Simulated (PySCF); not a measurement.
## Two-dimensional NMR puzzle

Compound of formula C$_{5}$H$_{10}$F$_{2}$OSi. Correlations simulated from computed shifts and the bond graph:

HSQC (one-bond C–H):
```
  δH     δC
5.79  119.7
4.56   66.4
4.24   68.9
3.36   66.4
3.18   68.9
1.30   30.4
0.98    9.4
0.53    9.4
```

COSY cross peaks (H two or three bonds apart, from the bond graph; peaks can be absent where the dihedral angle is near 90°):
```
  δH    δH
5.79  1.30
4.56  3.36
4.56  1.30
4.24  3.18
4.24  0.98
4.24  0.53
4.18  4.15
4.18  1.30
4.18  0.98
4.18  0.53
4.15  1.30
4.15  0.98
4.15  0.53
3.36  1.30
3.18  0.98
3.18  0.53
0.98  0.53
```

HMBC (two and three bonds, from the bond graph):
```
  δH                            δC
5.79                    66.4, 30.4
4.56             119.7, 68.9, 30.4
4.24                     66.4, 9.4
4.18  119.7, 68.9, 66.4, 30.4, 9.4
4.15  119.7, 68.9, 66.4, 30.4, 9.4
3.36             119.7, 68.9, 30.4
3.18                     66.4, 9.4
1.30              119.7, 66.4, 9.4
0.98                    68.9, 30.4
0.53                    68.9, 30.4
```

Computed data (PySCF 2.14.0 with density-fitted response routines): shielding tensors at PBE0/pcSseg-1 (GIAO), geometry: PBE0-D3(BJ)/def2-SVP. In vacuum, one computed conformer, no relativistic terms.

Referencing at the same level of theory: 1H, 13C vs TMS.

Exchangeable hydrogens are left out of these lists.

Question: Assemble the structure.

Answer: `FC(F)[C@@H]1COCC[SiH2]1`.

Mapped SMILES: `[F:1][CH:2]([F:3])[C@@H:4]1[CH2:5][O:6][CH2:7][CH2:8][SiH2:9]1`. Each H is labelled by its parent atom. Ha(C5), Ha(C7), Ha(C8), Ha(Si9) are cis to C2 on the ring; Hb(C5), Hb(C7), Hb(C8), Hb(Si9) are trans to C2 on the ring.

δC 119.7 is C2, an sp3 CH bonded to 2 F (δH 5.79). δC 68.9 is C7, an sp3 CH2 bonded to O (δH 4.24, 3.18). δC 66.4 is C5, an sp3 CH2 bonded to O (δH 3.36, 4.56). δC 30.4 is C4, an sp3 CH bonded to Si (δH 1.30). δC 9.4 is C8, an sp3 CH2 bonded to Si (δH 0.98, 0.53). COSY links 5.79–1.30, 4.56–3.36, 4.56–1.30, 4.24–3.18, 4.24–0.98, 4.24–0.53.

This is the structure that produced the data.

Shifts are as computed. Against solution values, carbons near 30 ppm lie about +2 ppm off and those near 130 ppm about +5 ppm. Of 1309 compounds with measured shifts, 239 miss one by over three times the rms of a fit or turn the order of signals round; such compounds aren't used in these exercises.

Timing: the PBE0/pcSseg-1 NMR shielding run behind this (19 atoms in its input) took 95 s of wall time on one thread of Intel Xeon at 2.5 GHz, with a peak memory of 0.91 GiB. The host was shared with other jobs.
